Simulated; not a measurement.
One change: `OCCCS` becomes `OC[CH2][InH2]`.

PBE0-D4/def2-TZVP geometries, multiplicity 1. Each molecule was computed in one conformer, which needn't be the lowest.

Elements past krypton have def2 core potentials.

| property | `OCCCS` |
| --- | --- |
| LUMO energy (PBE/def2-TZVPP) / eV | -0.52 |
| LUMO energy (B3LYP/def2-TZVPP) / eV | 0.10 |
| HOMO–LUMO gap (PBE/def2-TZVPP) / eV | 5.05 |
| HOMO energy (ωB97M-V/def2-TZVPP) / eV | -9.10 |
| HOMO–LUMO gap (B3LYP/def2-TZVPP) / eV | 6.71 |
| HOMO energy (PBE0/def2-TZVPP) / eV | -6.85 |

(1) Give the same properties after the change, and the shifts. (Estimate.)

## Answers

(1) The program gave:
```tsv
property	`OC[CH2][InH2]`	shift
LUMO energy (PBE/def2-TZVPP) / eV	-1.56	-1.04
LUMO energy (B3LYP/def2-TZVPP) / eV	-1.10	-1.20
HOMO–LUMO gap (PBE/def2-TZVPP) / eV	4.30	-0.75
HOMO energy (ωB97M-V/def2-TZVPP) / eV	-9.15	-0.05
HOMO–LUMO gap (B3LYP/def2-TZVPP) / eV	5.69	-1.02
HOMO energy (PBE0/def2-TZVPP) / eV	-6.98	-0.13
```

With PBE0 the HOMO falls by 0.13 eV and the LUMO falls by 1.23 eV, so the gap narrows by about 1.10 eV. PBE moves the HOMO by -0.29 eV and ωB97M-V by -0.05 eV.

B3LYP here is the variant with VWN-RPA as its local correlation; programs differ in this.

Positive LUMOs are unbound, so they and the gaps depend on the basis.

Wall-clock times of runs on species here (11 to 13 atoms): PBE0-D4/def2-TZVPP single point (2 runs), 2.7 s each; B97M-V/def2-TZVPP single point, 9.5 s; wB97M-V/def2-TZVPP single point (2 runs), 11 s each; PBE0-D4/def2-TZVP relaxation (2 runs), 19 to 39 s each; PBE0-D4/def2-TZVP vibrational analysis, 2.3 min. They ran on 4 threads of Arm Neoverse V2. The hosts were shared with other jobs. The program was a development build.
